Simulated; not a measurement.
Ideal-gas functions of BH4O2Si (`O[B]O[SiH3]`) radical at 600 K and 1 bar, from a frequency run at PBE0-D4/def2-TZVP.

Molar mass 74.93 g/mol, point group Cs (symmetry number 1), electronic degeneracy 2, moments of inertia 11.148, 195.955, 201.154 u Å². Harmonic wavenumbers (cm⁻¹, unscaled): 24, 105, 123, 412, 561, 718, 719, 785, 952, 954, 965, 1028, 1209, 1455, 2244, 2249, 2260, 3753.

Use S(trans) = R[1.5 ln M + 2.5 ln T − 1.1517]; rotational temperatures θ = 24.2544 K / I; S(rot) = R[ln(√π/σ · √(T³/θAθBθC)) + 1.5]; for each mode x = 1.438777 ν̃/T, S = R[x/(eˣ − 1) − ln(1 − e⁻ˣ)] and H = RT x/(eˣ − 1); 1 cm⁻¹ = 0.0119627 kJ/mol; R = 8.31446 J/(mol·K).

By hand: the entropy, in J/(mol·K).

Translation 177.2. Rotation: θ = 2.1757, 0.1238, 0.1206 K, giving 111.3. Vibration, mode by mode: 32.05, 19.80, 18.50, 8.75, 6.45, 4.75, 4.74, 4.18, 3.05, 3.04, 2.98, 2.64, 1.88, 1.17, 0.25, 0.24, 0.24, 0.01, in all 114.7. Electronic 5.8. Sum 409.0 J/(mol·K).

By hand: H − E and G − E in kJ/mol, counted from the electronic energy.

Zero-point energy ½ × 20516 × 0.0119627 = 122.7; thermal vibration 31.0; translation, rotation and pV give 4 RT = 20.0. H − E = 173.7 kJ/mol, and G − E = 173.7 − 600 × 409.0/1000 = -71.7 kJ/mol.

Vibration gives 28 % of the entropy, 70.4 J/(mol·K) of it from the modes under 150 cm⁻¹: soft modes count most, and the harmonic formula is weakest for them. The sum counts one conformer and one mirror image; others add a mixing term.

Wall-clock times of runs on this molecule (8 atoms): PBE0-D4/def2-TZVP relaxation, 35 s; PBE0-D4/def2-TZVP vibrational analysis, 2.8 min. They ran on 2 threads (processor not recorded). The program was a development build.
